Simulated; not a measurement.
Reactions of `[GaH2][GeH3]`.

Calculated with an electronic-structure code (gas phase, PBE0-D4/def2-TZVP geometries, no zero-point term in ΔE). CCSD(T)/CBS is the MP2 limit (def2-TZVPP, def2-QZVPP) plus CCSD(T) − MP2 in def2-TZVPP, frozen cores. This one scheme is used for every species. Functionals use def2-TZVPP. B3LYP here is the variant with VWN-RPA as its local correlation; programs differ in this. def2 core potentials past Kr. For Ga, Ge, I outer-core shells are correlated without core-valence functions, which leaves a few kJ/mol of doubt a bond. Scalar relativity is left out up to krypton. Each species was taken in one conformer, which may not be the lowest.

| reaction | CCSD/CBS(def2) (eV) | ωB97X-V (eV) | r2SCAN-D4 (eV) | B3LYP-D4 (eV) |
| --- | --- | --- | --- | --- |
| `[GaH2][GeH3]` + `CC=O` → `C[C](=O)[GaH2]` + GeH₄ | 0.59 | 0.55 | 0.52 | 0.55 |
| `[GaH2][GeH3]` + `N[SiH](O)F` → `O[SiH](F)[NH][GeH3]` + `[GaH3]` | 0.34 | 0.28 | 0.38 | 0.35 |
| `[GaH2][GeH3]` + HI → `[GaH2][I]` + GeH₄ | -1.12 | -1.12 | -1.12 | -1.09 |
| `[GaH2][GeH3]` + `NCS` → `SC[NH][GeH3]` + `[GaH3]` | 0.32 | 0.26 | 0.31 | 0.29 |
| `[GaH2][GeH3]` + `OC(O)F` → `OC(F)[O][GeH3]` + `[GaH3]` | 0.09 | -0.01 | 0.08 | 0.06 |
| `[GaH2][GeH3]` + `C[O][AlH2]` → `C[O][AlH][GeH3]` + `[GaH3]` | 0.10 | 0.07 | 0.06 | 0.09 |
| `[GaH2][GeH3]` + `CN[SiH2]O` → `C[N]([GeH3])[SiH2]O` + `[GaH3]` | 0.34 | 0.30 | 0.38 | 0.36 |
| `[GaH2][GeH3]` + `[OH][AlH2]` → `[AlH2][O][GaH2]` + GeH₄ | -0.48 | -0.53 | -0.49 | -0.49 |
| `[GaH2][GeH3]` + H₂S → `[SH][GaH2]` + GeH₄ | -0.70 | -0.73 | -0.75 | -0.70 |
| `[GaH2][GeH3]` + `[SiH3]N[SiH3]` → `[SiH3][N]([SiH3])[GaH2]` + GeH₄ | -0.31 | -0.30 | -0.29 | -0.28 |

**Question.** Give the CCSD(T)/CBS values in the same order. (Estimate.)

**Answer.** The calculation gave: 0.55, 0.34, -1.12, 0.30, 0.09, 0.09, 0.32, -0.48, -0.72, -0.35 eV.

Largest T1 diagnostic: 0.017, for `C[C](=O)[GaH2]`.

Wall-clock times of runs on species here (2 to 14 atoms): PBE0-D4/def2-TZVPP single point (23 runs), 0.25 to 6 s each on 2 to 4 threads, plus one NVIDIA H100 GPU for one of the runs; PBE0-D4/def2-TZVP vibrational analysis (19 runs), 2.9 s to 2.8 min each on 2 to 4 threads, plus one NVIDIA H100 GPU for one of the runs. They ran on various AMD EPYC, Arm Neoverse and Intel Xeon processors (where recorded). Some hosts and some GPUs were shared, and the program was a development build.
